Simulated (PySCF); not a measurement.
Ga(F)(Cl)2(OH2) (Cl₂FGaH₂O), SMILES O.[F][Ga]([Cl])[Cl] (of its parts, which are bonded in the computed structure), neutral, multiplicity 1.

The structure is a stationary point at B3LYP-D3(BJ)/def2-SVP. The structure was generated by enumeration; whether it is a known compound was not checked.

Computed with HF/def2-TZVP run with PySCF.

The molecule is in vacuum.

Computed frontier levels, gap, dipole moment and polarisability:
```json
{
 "highest_occupied_level": "-12.40 eV",
 "lowest_empty_level": "2.10 eV",
 "orbital_gap": "14.49 eV",
 "dipole_moment": "4.46 D",
 "quadrupole, principal values (traceless, Buckingham form, about the centre of nuclear charge)": "-9.57, -7.58, 17.15 D·Å",
 "mean_static_polarisability": "48.3 bohr³ (7.15 Å³)",
 "polarisability_principal_values": "40.3, 46.8, 57.6 bohr³"
}
```
